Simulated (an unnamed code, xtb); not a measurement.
One start, two levels: trigermane (intended: SMILES [GeH3][GeH2][GeH3]), all coordinates scaled by 1.25.

```xyz
11

Ge    -0.9665     1.9025    -1.3852
Ge     1.0254    -0.1422    -0.5387
Ge     0.2314    -1.7979     1.7981
H     -0.4444     2.9504    -2.8514
H     -2.6160     1.1503    -1.8817
H     -1.3865     3.1364    -0.0319
H      2.6938     0.6884    -0.2262
H      1.4095    -1.2645    -2.0111
H     -1.2737    -2.8568     1.4418
H     -0.2319    -0.7790     3.3080
H      1.5590    -2.9875     2.3781
```
Charge 0, spin multiplicity 1.

With GFN2-xTB (xtb) the first stationary point (minimum) lies 375.8 kJ/mol below the start; the intended bonds are there; point group C1.

Problem. What does B3LYP (VWN5)/def2-TZVP, restricted in the unnamed code give from the same start?

Solution. The same connectivity: the first stationary point (minimum) lies 583.6 kJ/mol below the start; the intended bonds are there; point group C2v.
Distances (Å): Ge1–Ge2 2.447, Ge1–H4 1.541, Ge1–H5 1.540, Ge1–H6 1.540, Ge2–Ge3 2.447, Ge2–H7 1.544, Ge2–H8 1.544, Ge3–H9 1.540, Ge3–H10 1.540, Ge3–H11 1.541; angles (°): Ge2–Ge1–H4 110.8, Ge2–Ge1–H5 110.3, Ge2–Ge1–H6 110.3, H4–Ge1–H5 108.5, H4–Ge1–H6 108.5, H5–Ge1–H6 108.4, Ge1–Ge2–Ge3 112.8, Ge1–Ge2–H7 109.2, Ge1–Ge2–H8 109.2, Ge3–Ge2–H7 109.2, Ge3–Ge2–H8 109.2, H7–Ge2–H8 107.2, Ge2–Ge3–H9 110.3, Ge2–Ge3–H10 110.3 (the first ones only).  Bonds are judged by distance (1.2 times the sum of covalent radii, 1.32 for bridging hydrogen, 1.5 where pieces are held stiffly; atoms across a flat four-ring of two O, N, S or halogen bridges, and doubly bridged s-block atoms, are not joined).
